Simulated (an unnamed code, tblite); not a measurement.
Complexes of Cu with 10 d electrons: gap (eV) at several levels, gas phase, relaxed structures; the unnamed code, xTB through tblite. Names give formal oxidation states. The structures are stationary points that may keep the symmetry of their start.

| species | state | geometry | GFN1-xTB | GFN2-xTB | PBE-D4/def2-TZVP | r2SCAN-D4/def2-TZVP | PBE0-D4/def2-SVP | PBE0-D4/def2-TZVP |
| --- | --- | --- | --- | --- | --- | --- | --- | --- |
| CuCp(CO) (C6H5CuO) | singlet | PBE-D4/def2-SVP | 2.58 | 1.67 | 3.24 | 3.51 | 4.93 | 4.98 |
| Cu(amdMe)(CNtBu) (C9H18CuN3) | singlet | PBE-D4/def2-SVP | 1.59 | 1.91 | 2.36 | 2.69 | 4.34 | 4.32 |
| Cu(AsH3)(OH) (CuAsOH4) | singlet | PBE-D4/def2-TZVP | 3.24 | 3.23 | 3.33 | 3.70 | 5.17 | 5.50 |
| [Cu(NH3)3]+ (CuN3H9⁺) | singlet | PBE-D4/def2-SVP | 5.79 | 6.77 | 3.26 | 3.82 | 5.46 | 5.92 |
| Cu(CO)(OMe) (C2H3CuO2) | singlet | PBE-D4/def2-SVP | 1.99 | 1.87 | 2.35 | 2.65 | 4.11 | 4.26 |
| Cu(PH3)(SMe) (CH6CuPS) | singlet | PBE0-D4/def2-SVP | 2.80 | 1.70 | 2.59 | 2.96 | 4.55 | 4.40 |
| Cu(acac)(C2Me2) (C9H13CuO2) | singlet | PBE-D4/def2-SVP | 2.62 | 2.41 | 3.27 | 3.60 | 5.44 | 5.38 |
| Cu(IH)(NCS) (C4H4CuN3S) | singlet | PBE-D4/def2-SVP | 1.59 | 1.87 | 2.49 | 2.85 | 4.32 | 4.40 |
| Cu(AsH3)(OMe) (CH6AsCuO) | singlet | r2SCAN-D4/def2-SVP | 3.07 | 3.10 | 2.96 | 3.32 | 4.85 | 5.00 |
